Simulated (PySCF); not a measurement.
Mayer bond orders and bond lengths

Compound: Ag(CO)Br, CAgBrO (singlet state).
Geometry (PBE0-D3(BJ)/def2-SVP, Å), atoms numbered from 1 in this order:
```
atom  x, y, z in Å
Ag1    0.0246   -0.0340   -0.6907
C2    -0.0649    0.0872    1.3184
O3    -0.1058    0.1481    2.4426
Br4    0.1461   -0.2013   -3.0703
```

Bond orders from the PBE0/pcSseg-1 (def2-TZVP on Ag) density (PySCF). Isolated species at its PBE0-D3(BJ)/def2-SVP geometry, gas phase. Atoms past krypton carry effective core potentials; spin–orbit coupling is left out. The calculation is non-relativistic apart from the core potentials, for bromine too.

Task: Set the Mayer orders of the bonds beside their lengths.

Result: 
| bond | length (Å) | Mayer order |
| --- | --- | --- |
| Ag1–C2 | 2.015 | 0.712 |
| Ag1–Br4 | 2.389 | 0.978 |
| C2–O3 | 1.127 | 2.422 |

Task: Sum the orders of all bonds at each heavy atom with more than one neighbour.

Result: Ag1 1.690, C2 3.134. Orders between atoms that aren't bonded are not in these sums.

For a closed shell the Mayer order of atoms A and B is Σ (PS)μν (PS)νμ over the basis functions μ on A and ν on B, with P the density and S the overlap matrix.

Timing: the PBE0/pcSseg-1 Ag:def2-TZVP NMR shielding run behind this (4 atoms in its input) took 13 s on one thread (processor not recorded).
